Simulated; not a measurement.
**Competing steps**

Reactants: C₂H₈OSi (CC[SiH2]O) (brackets give SMILES or just the links). Saddle points were found for several chosen steps; others may exist. Gas-phase electronic energies, without zero-point energy, by CCSD(T) at an estimated basis limit (MP2 extrapolated from triple and quadruple zeta, plus CCSD(T) − MP2 in triple zeta); the program, def2-TZVPP and QZVPP, frozen cores, on PBE0-D4/def2-TZVP structures. Extrapolation: Hartree–Fock as exp(−7.88 √X), correlation as X^−2.97. No counterpoise correction.

Rank the steps by the energy of their saddle points, lowest first, and give each saddle's height above the lowest. (An estimate is asked for; the value comes from the calculation.)
A. β-hydrogen elimination, to SiH₄O ([OH][SiH3]) + C₂H₄ (C=C) (breaks or loosens C–H, C–Si; forms H–Si)
B. 1,2-elimination, to SiH₂O ([O][SiH2]) + C₂H₆ (CC) (breaks or loosens C–Si, H–O; forms C–H)

By the calculation: B (0.00 kcal/mol), A (3.81 kcal/mol). Heights count from the lowest.

The lowest of these saddles lies at 68.65 kcal/mol relative to the reactant.

Does the lowest of these saddles lead to the lowest end structure (the products still in contact)? (Judge from chemistry; the calculation decides.)

Computed: No: the step over a higher saddle ends lower. Relative to the reactant, the ends lie at 41.82 (SiH₂O ([O][SiH2]) + C₂H₆ (CC)); 32.26 (SiH₄O ([OH][SiH3]) + C₂H₄ (C=C)) kcal/mol.

T1 diagnostic: at most 0.016.

For scale, one of the runs: CCSD(T)/def2-TZVPP, 247 basis functions, launched by `dft run in.yaml --threads 4 --pin off --events-out ev --progress --plain --max-ram 9574MiB`. The run took 2.1 min on 4 CPU threads of an Intel Xeon Platinum 8175M (shared host), with 5.1 GiB of host memory at its peak.
